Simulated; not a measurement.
Born–Oppenheimer molecular dynamics of CuH3N (5 atoms, charge 1, multiplicity 1). It starts from a relaxed structure.

The calculation used RKS PBE0/def2-SVP.

```yaml
ensemble: NVT, Nosé–Hoover chain
time_step: 0.5 fs
steps_asked: 300
set_temperature: 500 K
thermostat: time constant 100 fs, chain length 3 (defaults)
seed: 877498
```

Frames 5 fs apart, positions in Å, forces in eV/Å.

Velocities at 5 fs (Å/ps):

```
Cu -0.01 0.27 -0.48
N 2.54 -2.00 1.09
H -0.74 5.94 26.52
H -22.06 12.75 4.14
H -12.06 -7.93 -15.44
```

```xyz
5
Properties=species:S:1:pos:R:3:forces:R:3 time_fs=5 energy_less_start_eV=0.088 T=274
Cu 0.076 -0.173 -1.786 -0.01 -0.18 0.10
N 0.001 0.001 0.154 -1.26 -0.10 0.85
H 0.177 -0.791 0.800 0.61 0.23 -0.62
H -0.946 0.259 0.509 0.50 0.18 -0.61
H 0.597 0.786 0.429 0.17 -0.13 0.28
5
Properties=species:S:1:pos:R:3:forces:R:3 time_fs=10 energy_less_start_eV=0.081 T=292
Cu 0.076 -0.173 -1.788 0.03 -0.27 0.19
N -0.004 -0.012 0.168 0.50 1.21 -0.29
H 0.229 -0.729 0.847 0.24 -0.58 -0.04
H -0.925 0.308 0.442 -0.60 0.08 0.12
H 0.603 0.795 0.404 -0.17 -0.45 0.01
5
Properties=species:S:1:pos:R:3:forces:R:3 time_fs=15 energy_less_start_eV=0.147 T=124
Cu 0.076 -0.173 -1.790 0.06 -0.26 0.27
N -0.008 -0.012 0.179 -0.57 0.40 -0.25
H 0.316 -0.745 0.839 -0.81 0.11 -0.49
H -0.972 0.358 0.381 1.01 -0.84 0.34
H 0.610 0.759 0.401 0.31 0.59 0.13
5
Properties=species:S:1:pos:R:3:forces:R:3 time_fs=20 energy_less_start_eV=0.075 T=312
Cu 0.076 -0.174 -1.790 0.02 -0.17 0.30
N -0.010 -0.001 0.183 1.74 0.91 -1.18
H 0.262 -0.785 0.760 0.03 -0.47 0.22
H -0.934 0.283 0.418 -1.17 0.34 0.61
H 0.637 0.784 0.417 -0.63 -0.61 0.06
5
Properties=species:S:1:pos:R:3:forces:R:3 time_fs=25 energy_less_start_eV=0.104 T=245
Cu 0.076 -0.175 -1.790 -0.05 0.00 0.27
N -0.001 0.019 0.172 -2.54 -1.38 0.23
H 0.196 -0.869 0.681 0.49 0.74 -0.36
H -0.979 0.224 0.550 1.44 0.11 -0.78
H 0.600 0.761 0.474 0.66 0.53 0.64
5
Properties=species:S:1:pos:R:3:forces:R:3 time_fs=30 energy_less_start_eV=0.096 T=270
Cu 0.076 -0.177 -1.788 -0.06 0.18 0.15
N -0.013 0.027 0.161 2.03 0.73 -0.17
H 0.244 -0.865 0.563 0.35 -0.47 0.32
H -0.887 0.221 0.576 -1.88 0.40 0.42
H 0.616 0.742 0.616 -0.45 -0.84 -0.73
5
Properties=species:S:1:pos:R:3:forces:R:3 time_fs=35 energy_less_start_eV=0.174 T=72
Cu 0.076 -0.178 -1.786 -0.04 0.29 0.04
N -0.013 0.039 0.152 -1.28 -1.08 0.61
H 0.338 -0.886 0.483 -0.87 0.38 0.05
H -0.966 0.252 0.590 1.45 -0.73 -0.77
H 0.610 0.637 0.659 0.73 1.13 0.07
5
Properties=species:S:1:pos:R:3:forces:R:3 time_fs=40 energy_less_start_eV=0.138 T=169
Cu 0.076 -0.178 -1.783 -0.02 0.29 -0.07
N -0.016 0.041 0.151 2.70 0.15 -0.60
H 0.282 -0.883 0.439 -0.01 -0.57 0.48
H -0.918 0.178 0.515 -1.78 0.47 0.82
H 0.665 0.674 0.639 -0.88 -0.33 -0.64
5
Properties=species:S:1:pos:R:3:forces:R:3 time_fs=45 energy_less_start_eV=0.139 T=172
Cu 0.076 -0.177 -1.781 -0.01 0.19 -0.13
N 0.000 0.036 0.145 -2.50 -1.78 -0.07
H 0.202 -0.926 0.484 0.47 0.81 0.17
H -0.995 0.162 0.510 1.59 0.37 -0.55
H 0.618 0.723 0.540 0.45 0.40 0.59
5
Properties=species:S:1:pos:R:3:forces:R:3 time_fs=50 energy_less_start_eV=0.046 T=416
Cu 0.075 -0.175 -1.779 0.03 0.02 -0.22
N -0.004 0.013 0.136 1.27 0.55 -0.32
H 0.228 -0.863 0.595 0.31 -0.15 0.32
H -0.916 0.248 0.450 -1.48 0.29 0.41
H 0.594 0.777 0.511 -0.13 -0.71 -0.19
5
Properties=species:S:1:pos:R:3:forces:R:3 time_fs=55 energy_less_start_eV=0.103 T=281
Cu 0.075 -0.173 -1.778 0.07 -0.17 -0.29
N -0.005 -0.006 0.126 -0.81 0.67 1.17
H 0.302 -0.784 0.744 -0.68 0.13 -0.51
H -0.962 0.345 0.422 1.11 -0.96 -0.18
H 0.590 0.748 0.471 0.31 0.33 -0.20
5
Properties=species:S:1:pos:R:3:forces:R:3 time_fs=60 energy_less_start_eV=0.103 T=285
Cu 0.075 -0.171 -1.778 0.06 -0.32 -0.30
N -0.008 -0.015 0.130 1.30 0.82 0.19
H 0.258 -0.714 0.819 -0.04 -0.73 -0.14
H -0.921 0.298 0.396 -0.98 0.31 0.38
H 0.631 0.759 0.384 -0.34 -0.08 -0.13
```

Of the whole run (150 fs, mean temperature of the second half 354 K): The conserved energy stayed within 0.7 meV per atom of its start (net change 0.32 meV per atom), so the integration is sound. The mean temperature of the second half is 29 % below the set value. A run of 0.15 ps of so small a system gives no equilibrium averages.

The run took 8.1 min on 1 thread of Arm Neoverse V2, with other jobs on the host, peak memory 0.11 GiB.
